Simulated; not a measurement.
Consider the ligand exchange at the Si–O bond: `C=C[Si](N)(Cl)O[SiH3]` + `NCF` → `FCN[SiH3]` + `C=C[Si](N)(O)Cl`.

Gas-phase electronic energies from the program, PBE0-D4/def2-TZVP geometries. CCSD(T)/CBS adds triple-zeta CCSD(T) − MP2 to the extrapolated MP2 energy (def2 sets, frozen cores). Functionals use def2-TZVPP. B3LYP here is the variant with VWN-RPA as its local correlation; programs differ in this. One conformer a species, not always the lowest.

`C=C[Si](N)(Cl)O[SiH3]`:

Cartesian coordinates in Å:
```
C -1.645 -0.758 -1.770
C -0.393 -0.327 -1.890
Si 0.621 0.219 -0.453
N 2.083 -0.635 -0.385
Cl 1.180 2.198 -0.627
O -0.327 0.106 0.868
Si -0.510 0.691 2.388
H -2.140 -0.797 -0.804
H -2.227 -1.087 -2.627
H 0.062 -0.303 -2.878
H 2.910 -0.237 0.028
H 2.105 -1.641 -0.404
H -1.441 -0.212 3.109
H -1.076 2.062 2.349
H 0.797 0.720 3.096
```

`NCF`:

```xyz
7

N     0.086   -0.776    0.435
C     0.197    0.400   -0.321
F    -0.971    1.182   -0.326
H    -0.083   -0.597    1.415
H    -0.619   -1.406    0.078
H     0.986    1.037    0.085
H     0.405    0.159   -1.365
```

`FCN[SiH3]`:

```xyz
10

F     1.077   -1.401   -1.229
C     0.746   -1.142    0.108
N    -0.449   -0.418    0.244
Si   -0.566    1.286   -0.049
H     0.676   -2.119    0.594
H     1.583   -0.574    0.523
H    -1.279   -0.979    0.124
H    -1.799    1.770    0.621
H     0.646    1.901    0.549
H    -0.636    1.675   -1.484
```

`C=C[Si](N)(O)Cl`:

```xyz
12

C    -1.548   -0.939   -0.693
C    -0.222   -0.960   -0.804
Si    0.885    0.194    0.124
N     0.021    0.844    1.441
O     1.489    1.424   -0.774
Cl    2.570   -0.866    0.650
H    -2.186   -1.619   -1.251
H    -2.052   -0.235   -0.036
H     0.234   -1.682   -1.479
H     0.422    1.625    1.938
H    -0.453    0.222    2.078
H     0.840    1.992   -1.193
```

Q: Is it downhill or uphill in electronic energy at CCSD(T)/CBS, and by how much? (An estimate is asked.)

A: the program gave: Uphill: ΔE = +68.1 kJ/mol.

Q: What do these levels give: B3LYP-D4, ωB97M-V, B2PLYP, PBE, r2SCAN, PBE0, MP2/def2-TZVPP, CCSD(T)/def2-TZVPP, MP2/def2-QZVPP, SCS-MP2/def2-QZVPP, MP2/CBS(def2), CCSD/CBS(def2)? (An estimate is asked.)

A: Computed: B3LYP-D4 71.2, ωB97M-V 67.0, B2PLYP 68.4, PBE 57.9, r2SCAN 65.9, PBE0 61.9, MP2/def2-TZVPP 67.4, CCSD(T)/def2-TZVPP 67.3, MP2/def2-QZVPP 68.2, SCS-MP2/def2-QZVPP 70.4, MP2/CBS(def2) 68.2, CCSD/CBS(def2) 69.8 kJ/mol.

Largest T1 diagnostic among the species: 0.011.

In def2-TZVPP, CCSD(T) changes the Hartree–Fock value by −12.5 kJ/mol (the triples alone add −1.7 kJ/mol) and MP2 changes it by −12.4 kJ/mol. From PBE to PBE0 (25 % exact exchange), in def2-TZVPP and without D4, ΔE moves by +4.0 kJ/mol.

Wall-clock times of runs on species here (7 to 15 atoms): PBE0-D4/def2-TZVPP single point (4 runs), 1.1 to 6 s each on 2 threads, plus one NVIDIA H100 GPU for 2 of the runs; B3LYP-D4/def2-TZVPP single point (4 runs), 1.4 to 6 s each on 2 threads, plus one NVIDIA H100 GPU for 2 of the runs; wB97M-V/def2-TZVPP single point (4 runs), 4.3 to 15 s each on 2 threads, plus one NVIDIA H100 GPU for 2 of the runs; MP2/def2-QZVPP single point (4 runs), 4.1 to 28 s each on 2 threads, plus one NVIDIA H100 GPU for 2 of the runs; PBE0-D4/def2-TZVP relaxation (4 runs), 8 s to 2.7 min each on 2 threads, plus one NVIDIA H100 GPU for 2 of the runs; PBE0-D4/def2-TZVP vibrational analysis (2 runs), 32 s to 2.4 min each on 2 threads. They ran on various AMD EPYC and Arm Neoverse processors. The hosts and some GPUs were shared, so the times are rough. The program was a development build.
